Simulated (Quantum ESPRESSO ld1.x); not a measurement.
The run below uses ld1.x (Quantum ESPRESSO 7.5).

```
 &input
    atom='Cf',
    iswitch=1,
    rel=1,
    dft='REVPBE',
    config='[Ar] 3d6',
    verbosity='high',
    prefix='ld1',
    max_out_wfc=37,
    file_charge='ld1.rho',
 /
```

Output (excerpt):

```
     Program LD1 v.7.5 starts

     --------------------------- All-electron run ----------------------------

     scalar relativistic calculation

     atomic number is 98.00
     dft =REVPBE   lsd =0 sic =0 latt =0  beta=0.20 tr2=1.0E-14
     Exchange-correlation= REVPBE
                           (   1   4   4   4   0   0   0)
     mesh =2149 r(mesh) =  99.38811 a.u. xmin = -8.00 dx = 0.00800
     1 Ry =  13.60569312 eV, c = 137.03599908

     n l     nl                  e(Ry)          e(Ha)          e(eV)
     1 0     1S 1( 2.00)  -10408.466380203   -5204.233190101-141614.3994500
     2 0     2S 1( 2.00)   -2327.997956677   -1163.998978339 -31674.0257895
     2 1     2P 1( 6.00)   -1963.557299548    -981.778649774 -26715.5580471
     3 0     3S 1( 2.00)    -872.386796249    -436.193398125 -11869.4270343
     3 1     3P 1( 6.00)    -770.119216178    -385.059608089 -10478.0057234
     3 2     3D 1( 6.00)    -698.924820492    -349.462410246  -9509.3566237

     final scf error:  9.9E-15 reached in  31 iterations

     Etot =  -53930.205814 Ry,  -26965.102907 Ha, -733757.830360 eV

     Ekin =   67711.930504 Ry,   33855.965252 Ha,  921267.747209 eV
     Encl = -127321.561216 Ry,  -63660.780608 Ha,-1732298.089844 eV
     Eh   =    6300.820436 Ry,    3150.410218 Ha,   85727.029278 eV
     Exc  =    -621.395538 Ry,    -310.697769 Ha,   -8454.517002 eV
```

Run on one thread of a shared host, so times are rough (Intel(R) Xeon(R) Processor @ 2.60GHz): 0.65 s of CPU time, 0.71 s wall, 31 iterations on 2149 mesh points.
